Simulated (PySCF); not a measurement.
# Radial density of Po²⁺ (polonium, charge +2)

UHF, [Xe] 4f14 5d10 6s1 6p3, high-spin 5S determinant (an excited configuration). All numbers are calculated (PySCF 2.14, scalar relativity by spin-free X2C-1e, in ANO-RCC-VTZP).

```csv
r (bohr),4πr²ρ (e/bohr),4πr²(ρα − ρβ)
0.0187,103.6,0.0238
0.0315,131.1,0.0528
0.0529,157.7,0.0130
0.0890,125.3,0.0017
0.150,145.7,0.0655
0.252,86.85,0.1019
0.424,85.51,-0.0093
0.713,30.07,0.4304
1.20,15.28,0.1814
2.02,3.619,2.3260
3.39,0.6974,0.6870
5.70,0.01134,0.0113
9.59,0.0007287,0.0007
```

Densities and radii are taken from the X2C orbitals without a picture-change correction, which distorts them close to the nucleus.

Spin-orbit coupling, which splits the p, d and f shells strongly at this Z, is absent. Spin-orbit coupling is strong in this species (close to jj coupling), so the high-spin LS determinant is a model state, not a physical level.

Problem. Where is the radial spin density 4πr²(ρα − ρβ) most negative, and why is it negative at all?

Solution. Around r = 0.424 bohr, down to -0.0093 e/bohr: exchange with the open shell polarises the paired shells in an unrestricted calculation.
